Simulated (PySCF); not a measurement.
Magnetic shielding above rings: a mixed set.

Definitions: NICS(0) = −σiso at the ring centroid; NICS(1) = −σiso and NICS(1)zz = −σzz at ±1 Å along the ring normal z. Level: GIAO PBE0/pcSseg-1 (PySCF, non-relativistic, gas phase) on the GFN2-xTB geometries, one conformer each. Atom numbers follow the mapped SMILES.

Task: Order these rings by mean NICS(1)zz, lowest (most negative) first (ppm).
A. ring P5–P6–P7 in `[F:1][C:2]([F:3])([F:4])[p:5]1[pH:6][p:7]1[SiH3:8]`
B. ring C3–C6–C7–C8–Si9 in `[N:1]#[C:2][C@@:3]1([SiH2:4][F:5])[CH2:6][CH2:7][CH2:8][SiH2:9]1`
C. ring Si3–C5–Si6–C7 in `[CH3:1][CH2:2][Si@@:3]1([F:4])[CH2:5][SiH2:6][C@H:7]1[C:8]#[N:9]`
D. ring C2–C3–C4–S5–C6 in `[F:1][c:2]1[cH:3][cH:4][s:5][cH:6]1`
E. ring Si3–Si4–S6–Si7 in `[CH3:1][S:2][Si@@H:3]1[Si@@H:4]([NH2:5])[S:6][Si@@H:7]1[SiH3:8]`
F. ring C1–N2–C3 in `[CH:1]1=[N:2][CH2:3]1`
G. ring C5–C6–C7–O8–C9 in `[CH3:1][P@@:2](=[O:3])([OH:4])[c:5]1[cH:6][cH:7][o:8][cH:9]1`

Result: A (-29.3), G (-27.3), D (-26.0), F (-19.3), B (-2.9), C (3.7), E (7.7).

```tsv
SMILES	ring	NICS(0)	NICS(1)	NICS(1)zz	HOMA	rms pucker (Å)	ring atoms with four or more neighbours
FC(F)(F)p1[pH]p1[SiH3]	3-membered ring with 3 P; bonds drawn aromatic by RDKit's count	-37.3	-12.4	-29.3	–	0.00	0
C[P@@](=O)(O)c1ccoc1	5-membered ring with O; formal bonds all aromatic	-12.6	-10.8	-27.3	0.51	0.00	0
Fc1ccsc1	5-membered ring with S; formal bonds all aromatic	-14.5	-11.1	-26.0	0.81	0.00	0
C1=NC1	3-membered ring with N; formal bonds 1 double, 2 single	-29.8	-8.7	-19.3	–	0.00	1
N#C[C@@]1([SiH2]F)CCC[SiH2]1	5-membered ring with Si; formal bonds all single	-5.5	-4.1	-2.9	–	0.20	5
CC[Si@@]1(F)C[SiH2][C@H]1C#N	4-membered ring with 2 Si; formal bonds all single	-0.2	-1.5	3.7	–	0.01	4
CS[Si@@H]1[Si@@H](N)S[Si@@H]1[SiH3]	4-membered ring with S and 3 Si; formal bonds all single	-0.5	-1.1	7.7	–	0.05	3
```

NICS(0) gives another order. The isotropic NICS(1) gives another order. HOMA uses Krygowski's 1993 parameters; it is left out where a ring has a four-coordinate atom, a triple bond, no multiple bond or a kind of bond without parameters. NICS(1) and NICS(1)zz are means over the two faces.

Timing: 7 timed runs behind this (PBE0/pcSseg-1 NMR shielding; inputs of 6 to 19 atoms) needed 2.5 s to 1.8 min of wall time each (median 36 s), on one thread of various AMD EPYC and Arm Neoverse processors (where recorded). Some hosts were shared with other jobs.
